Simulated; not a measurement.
Species: C$_{3}$H$_{6}$Si, SMILES `C=C[Si]C` (charge 0, multiplicity 1).

Problem. Give a relaxed geometry from PBE0-D3(BJ)/def2-SVP.

Solution. This is not unique; one that fits is the end point of this relaxation (other conformers can exist; outside a Z-matrix the atoms follow the SMILES, hydrogens last).
Cartesian coordinates (Å) in one orientation:
```xyz
10

C     -2.051    -0.386    -0.673
C     -0.775    -0.006    -0.477
Si     0.126    -0.637     1.059
C      1.799     0.231     0.771
H     -2.556    -1.051     0.040
H     -2.647    -0.062    -1.535
H     -0.318     0.661    -1.224
H      2.533     0.057     1.571
H      1.658     1.321     0.648
H      2.232    -0.129    -0.182
```
